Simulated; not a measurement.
Basis-set extrapolation for C$_{10}$H$_{22}$S (`CC(C)CCSCCC(C)C`) (PBE0-D4/def2-TZVP geometry, frozen core, the Gaussian-basis code of the program). Multiplicity 1, RHF reference.

```tsv
	def2-TZVPP	def2-QZVPP
HF	-789.180514	-789.210163
MP2 correlation	-1.943147	-2.067590
CCSD(T) correlation	-2.148956	not run
```

Energies in hartree. Use E(X) = E(∞) + A·exp(−7.88·√X) for Hartree–Fock and E(X) = E(∞) + B·X^(−2.97) for correlation, with X = 3 and 4, and add CCSD(T) minus MP2 of the smaller set to the MP2 limit.

Problem. What is the CCSD(T) energy at the basis-set limit?

Solution. HF limit: -789.210163 + (-0.029649) × 0.13774 = -789.21425. MP2 limit: -2.067590 + (-0.124443) × 0.74074 = -2.15977. Higher-order term: -2.148956 − (-1.943147) = -0.20581. Total: -791.57983 hartree, 657.3 kJ/mol below CCSD(T)/def2-TZVPP.

Wall times of runs on this molecule (33 atoms): PBE0-D4/def2-TZVPP single point, 2.3 s; CCSD(T)/def2-TZVPP single point, 1.7 min. They ran on one NVIDIA H100 GPU, with 11 threads of AMD EPYC 7R13. The hosts were shared with other jobs. The program was a development build.
